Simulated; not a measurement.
C2H5BO2 can be A, `BOC1CO1`, or B, `BC(=O)CO`.

Program: an electronic-structure code. Geometries: PBE0-D4/def2-TZVP. ΔE: electronic, gas phase. CCSD(T)/CBS is the MP2 limit (def2-TZVPP, def2-QZVPP) plus CCSD(T) − MP2 in def2-TZVPP, frozen cores. DFT in def2-TZVPP. B3LYP here is the variant with VWN-RPA as its local correlation; programs differ in this. Each species was taken in one conformer, which may not be the lowest. Close contacts that the SMILES don't draw, and that count in the energies: O···B 1.73 Å in `BC(=O)CO`.

**Question.** Which is lower in electronic energy at CCSD(T)/CBS, and by how much? (An estimate is asked.)

**Answer.** Computed: A, by 12.9 kcal/mol.

**Question.** Give E(B) − E(A) in kcal/mol with B3LYP, CCSD(T)/def2-TZVPP, BLYP-D4, r2SCAN-D4, MP2/def2-TZVPP, B2PLYP, ωB97M-V. (An estimate is asked.)

**Answer.** The calculation gave: B3LYP 12.6, CCSD(T)/def2-TZVPP 12.6, BLYP-D4 10.7, r2SCAN-D4 12.8, MP2/def2-TZVPP 13.9, B2PLYP 12.9, ωB97M-V 12.5. None reverses the order clearly.

**Question.** Does the order hold for the free energy at 298.15 K (harmonic terms from PBE0-D4)? (Best estimate.)

**Answer.** Computed: Yes: G(B) − G(A) = +12.4 kcal/mol, for one conformer each.

Largest T1 diagnostic: 0.014.

From r2SCAN to r2SCAN0 (25 % exact exchange), in def2-TZVPP and without D4, E(B) − E(A) moves by +1.3 kcal/mol. Leaving LDA and LC-ωPBE aside and taking each functional with its dispersion term where it has one, the values, not all of them listed here, spread over 3.7 kcal/mol, from revPBE-D4 to r2SCAN0-D4. LDA lies +0.9 kcal/mol from PBE without D4.

Wall times of runs on species here (10 atoms): revPBE-D4/def2-TZVPP single point (2 runs), 2.6 to 2.9 s each; LC-wPBE/def2-TZVPP single point (2 runs), 3.4 to 4 s each; wB97M-V/def2-TZVPP single point (2 runs), 14 to 17 s each; CCSD(T)/def2-TZVPP single point (2 runs), 2.8 to 3.3 min each. They ran on 2 threads of Arm Neoverse V1 or Arm Neoverse V2. The hosts were shared, and the program was a development build.
